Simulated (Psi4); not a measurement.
Here is a job for Psi4.
```
memory 2 GB

molecule mol {
0 4
As    0.000000    0.000000    0.000000
}

set {
  basis cc-pvtz
  reference uks
}

energy('tpss')
print_variables()
```

Problem. What does this run give for the dipole moment, total energy, number of basis functions, <S^2>?

Solution. 
The dipole moment is 0.00 D and the total energy is -2235.8010 Eh. The number of basis functions is 43. The <S^2> comes out as 3.751.

These values belong to the state on which the SCF converged, which isn't shown to be the lowest.
